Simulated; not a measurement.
The numbers below are computed, except where a source is named.
Ge3+, configuration [Ar] 3d10 4s1. Level of theory: scalar-relativistic Kohn-Sham, exchange-only PBE, spin-polarised, spherical densities, point nucleus; open shells are filled with parallel spins first (a radial shooting solver on a logarithmic mesh with Libxc functionals).

Unscreened Slater integrals over Kohn-Sham orbitals (hartree). They are taken over the spin-up orbitals. Empty in this configuration: 4p.

integral      value
F0(4s,4s)   0.48427
F0(4s,3d)   0.61015
G2(4s,3d)  0.064347
F0(4s,3p)   0.61813
G1(4s,3p)  0.041846
F0(4s,3s)   0.62011
G0(4s,3s)  0.030528
F0(4s,4p)   0.44593
G1(4s,4p)   0.29876
F0(3d,3d)    1.2682
F2(3d,3d)   0.59112
F4(3d,3d)   0.36860
F0(3d,3p)    1.3246
F2(3d,3p)   0.62778
G1(3d,3p)   0.77007
G3(3d,3p)   0.47047
F0(3d,3s)    1.3452
G2(3d,3s)   0.58532
F0(3d,4p)   0.53456
F2(3d,4p)   0.11882
G1(3d,4p)  0.046328
G3(3d,4p)  0.040660
F0(3p,3p)    1.3968
F2(3p,3p)   0.69773
F0(3p,3s)    1.4187
G1(3p,3s)   0.93780
F0(3p,4p)   0.54024
F2(3p,4p)   0.10494
G0(3p,4p)  0.026974
G2(3p,4p)  0.030985
F0(3s,3s)    1.4427
F0(3s,4p)   0.54160
G1(3s,4p)  0.030237
F0(4p,4p)   0.41663
F2(4p,4p)   0.22214

Run time: the calculation behind this took 0.25 s (wall time) on one thread of Arm Neoverse N1. The host was shared with other jobs.
